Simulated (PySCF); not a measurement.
**[NoO(OH)]− at several levels of theory**

Computed with PySCF 2.14.0 (density fitting, no spin-orbit coupling) at the geometry relaxed with PBE0:

```xyz
4
[NoO(OH)]− (singlet)
No   -0.0944   -0.0549   -0.4196
O     1.1674    0.0449    1.0730
O    -2.1228    0.0151    0.3469
H    -2.1960    0.0842    1.3041
```

| level | basis | state | HOMO (eV) | gap (eV) | charge on No1 (e) | population of f-type functions on No1 (core shells left out) | dipole about the centre of mass (D) | largest force component (eV/Å) |
| --- | --- | --- | --- | --- | --- | --- | --- | --- |
| PBE0 | No Stuttgart RSC 1997 with ECP60, O def2-SVP, H def2-SVP | singlet | 0.24 | 1.15 | 0.19 | 13.84 | 5.00 | 0.01 |
| HF | the same | singlet | -2.14 | 3.96 | 0.63 | 13.99 | 8.64 | 1.42 |
| BP86 | the same | singlet | 0.76 | 0.26 | -0.01 | 13.72 | 1.43 | 0.72 |

Charges are Mulliken's, which hang on the basis. The relaxation used the grid (50, 194), these runs (75, 302) or, all-electron (x2c bases, spin-free X2C Hamiltonian), (99, 590).

Q: What does PBE0 with No Stuttgart RSC 1997 with ECP60, O def2-TZVP, H def2-TZVP give here?

A: state singlet, HOMO (eV) 0.15, gap (eV) 1.28, charge on No1 (e) 0.61, population of f-type functions on No1 (core shells left out) 13.83, dipole about the centre of mass (D) 6.11, largest force component (eV/Å) 0.33. Time: 26 s on 2 threads of Arm Neoverse V1 (shared host), from free ions and atoms.

In the first row's basis the gap widens with exact exchange: 0.3 eV for BP86 (none); 1.1 eV for PBE0 (a fixed share); 4.0 eV for Hartree–Fock (rising or full at long range).

The gap of the closed shell is small, and it wasn't tested for a lower spin-broken solution at this geometry. No other spin state of this charge was computed.

Small gap, closed shell not tested for a spin-broken solution: BP86, PBE0 (small-core/TZVP).

The highest filled level of some runs lies above zero, as often for anions with such functionals and bases.
